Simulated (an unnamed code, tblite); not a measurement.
Forces on InH2(NMe2) (C₂H₈InN) at its PBE0-D4/def2-SVP geometry. The state is a singlet with charge 0.

In the def2 sets In takes a core potential; there is no spin–orbit coupling. The xTB rows come from tblite. Another isomer (singlet) lies 1.06 eV lower at PBE0-D4/def2-TZVP; other spin states weren't run for this one.

GFN1-xTB (tblite), largest force 1.23 eV/Å:

```xyz
12
positions Å, forces eV/Å
C    -0.231    0.432   -1.341   -0.306   -0.029   -1.186
C    -0.282   -1.381    0.228   -0.338   -1.159   -0.208
In    0.680    1.257    1.474    0.313    0.583    0.684
N     0.007    0.009    0.011    0.205    0.373    0.438
H     0.878    0.498    3.004   -0.023    0.135   -0.228
H     0.945    2.872    0.948   -0.034   -0.244    0.101
H     0.387   -0.134   -2.070   -0.086    0.100    0.193
H     0.003    1.500   -1.472   -0.027   -0.210    0.102
H    -1.288    0.285   -1.646    0.197    0.028    0.121
H    -0.087   -1.671    1.272   -0.017    0.132   -0.194
H    -1.343   -1.627    0.009    0.200    0.110    0.051
H     0.332   -2.042   -0.419   -0.084    0.180    0.124
```

GFN2-xTB (tblite), largest force 0.50 eV/Å:

```
C -0.124 -0.005 -0.483
C -0.137 -0.473 -0.078
In -0.156 -0.287 -0.337
N 0.043 0.076 0.090
H 0.023 0.113 -0.021
H 0.019 -0.038 0.110
H -0.077 0.099 0.245
H 0.021 -0.136 0.221
H 0.213 0.025 0.171
H 0.032 0.237 -0.103
H 0.217 0.159 0.055
H -0.073 0.231 0.130
```

PBE-D4/def2-TZVP (unnamed code), largest force 0.41 eV/Å:

```
C -0.059 0.146 -0.378
C -0.075 -0.393 0.089
In 0.041 0.075 0.089
N 0.103 0.190 0.223
H -0.007 -0.046 0.015
H -0.005 0.021 -0.044
H 0.000 -0.014 0.022
H -0.005 -0.037 0.021
H 0.003 -0.015 0.020
H -0.003 0.027 -0.033
H 0.004 0.022 -0.012
H 0.002 0.023 -0.011
```

Wall times with 12 atoms in the input: PBE-D4/def2-TZVP single point in the unnamed code, 3.7 s on 2 threads on Arm Neoverse V2. Each time covers all that its run computed. The hosts were shared with other jobs. The unnamed code was a development build.
